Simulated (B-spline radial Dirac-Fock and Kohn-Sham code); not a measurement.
These are calculated numbers from a B-spline atomic structure program; the model is relaxed Dirac-Fock hole states (ΔSCF) with Breit and QED corrections and a finite nucleus. Free neutral atoms.

Question: Order these X-ray lines by photon energy, lowest first.
A. Rn Lβ15
B. Fm Lγ1
C. No Lγ4
D. Mo Kβ2'
E. Cf Lγ2
F. Es Lγ1

Answer: A (14046.2 eV), D (19962.9 eV), E (24389.6 eV), F (24831.2 eV), B (25569.7 eV), C (28934.0 eV).
